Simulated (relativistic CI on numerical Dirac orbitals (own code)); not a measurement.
## Radial parameters of Cm⁹²⁺

Calculated at this level of theory: Dirac-Coulomb-Breit CI, separate exchange-only KLI orbitals for each configuration, model QED, unscaled Slater integrals (own radial code, finite nucleus).

Slater integrals F^k, G^k are unscaled and averaged over j, outside the closed core 1s2; ζ comes from projecting the Hamiltonian with its Breit term on Σ l·s of the shell.

- 2s2p: G^1(2s,2p) = 2.1449e+06, ζ(2p) = 2.7487e+07 cm⁻¹; <r>(2s) = 0.05105, <r^2>(2s) = 0.00315, <r>(2p) = 0.04738, <r^2>(2p) = 0.002778 (bohr units).
- 2p²: F^2(2p,2p) = 1.9285e+06, ζ(2p) = 2.7465e+07 cm⁻¹; <r>(2p) = 0.04741, <r^2>(2p) = 0.002782 (bohr units).
- 2p3s: ζ(2p) = 2.7704e+07, G^1(2p,3s) = 225280 cm⁻¹; <r>(2p) = 0.04729, <r^2>(2p) = 0.002769, <r>(3s) = 0.1222, <r^2>(3s) = 0.01722 (bohr units).

Averages of the first 10 configurations, taken without configuration mixing, which lowers the lowest level and can move excited configurations by several eV; other configurations of the list can lie among them:

| Configuration | Parity | States | Average energy above the lowest level (eV) |
| --- | --- | --- | --- |
| 2s² | even | 1 | 12.8 |
| 2s2p | odd | 12 | 3723.7 |
| 2p² | even | 15 | 7524.9 |
| 2p3s | odd | 12 | 24466.3 |
| 2p3p | even | 36 | 25576.3 |
| 2s3s | even | 4 | 20706.6 |
| 2s3p | odd | 12 | 21827.3 |
| 2s3d | even | 20 | 22596.3 |
| 2s4s | even | 4 | 27671.9 |
| 2s4p | odd | 12 | 28134.9 |

Run time: the calculation behind this took 0.91 s of wall time on one thread (processor not recorded).
